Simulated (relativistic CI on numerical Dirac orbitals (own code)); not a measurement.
Method of calculation: Dirac-Coulomb-Breit CI, separate exchange-only KLI orbitals for each configuration, model QED, unscaled Slater integrals (own radial code, finite nucleus).

The strongest absorption lines from the ground level of an ion, among the configurations computed and to levels below about 714 eV (vacuum wavelength in Å, gf): 25.246 (5.5), 25.501 (2.8), 25.703 (0.46), 25.771 (0.14), 27.209 (0.84), 29.465 (0.29), 29.530 (0.4), 29.944 (0.37).

Which ion is it?
A. Db66+
B. Es60+
C. Db68+
D. Rg72+

A. Db66+ has 39 electrons and the ground level 4s2 4p6 4d3 2D_3/2; the strongest line goes to 4s2 4p6 4d2 4f 2F°_5/2. The pattern of lines fixes the number of electrons, and along that sequence the line energies rise steadily with the charge (about as its square where n changes within one kind of shell, about linearly where n is kept but much faster in heavy ions where fine structure, which grows about as Z⁴, sets the gap, and irregularly where shells cross), which fixes Z. Configurations outside the model, such as inner-shell arrays, can give stronger lines. At this charge energies of transitions that change n are usually good to better than 1 %, and those within a shell (Δn = 0) to a few per cent.

LS names give the leading component of a level, which can be under half, so a name can repeat, a term be missing and a line seem to break the LS rules.

Timing: the calculation behind this took 1.2 s of wall time on one thread of Intel Xeon 6975P-C (Granite Rapids). The host was shared with other jobs, which can slow a run.
